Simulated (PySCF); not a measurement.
## Rn+: ionisation energy

Rn+ [Xe] 4f14 5d10 6s2 6p5 (2P) → Rn(2+) [Xe] 4f14 5d10 6s2 6p4 (3P), as a difference of total energies. All numbers are calculated (PySCF 2.14, scalar relativity through the core potential, in def2-TZVPPD with the def2 core potential (60 electrons)). Correlated levels: valence: 5s2 5p6 5d10 frozen; valence and next inner shell: nothing frozen outside the core potential. The calculations carry no spin-orbit coupling.

| method | ionisation energy (eV) |
| --- | --- |
| UHF | 18.839 |
| LDA | 20.162 |
| PBE | 19.824 |
| PBE0 | 19.864 |
| r2SCAN | 19.816 |
| BP86 | 19.986 |
| PW91 | 19.905 |
| revPBE | 19.733 |
| r2SCAN0 | 19.859 |
| MP2 (valence) | 19.508 |
| SCS-MP2 (valence) | 19.512 |
| MP2 (valence and next inner shell) | 19.691 |
| SCS-MP2 (valence and next inner shell) | 19.633 |

Task: How much does correlation contribute at MP2 (valence and next inner shell)?

Result: 19.691 − (18.839) = 0.852 eV, measured against UHF.

Spin-orbit coupling is strong in these open shells (close to jj coupling). The scalar numbers leave it out and a first-order estimate fails, so it can dominate the gap to the real levels.

Errors of the correlated levels include the incompleteness of this basis and the frozen core.

For comparison: 18.99 ± 0.06 eV (theoretical estimate listed by NIST; NIST Atomic Spectra Database, ionization energies).
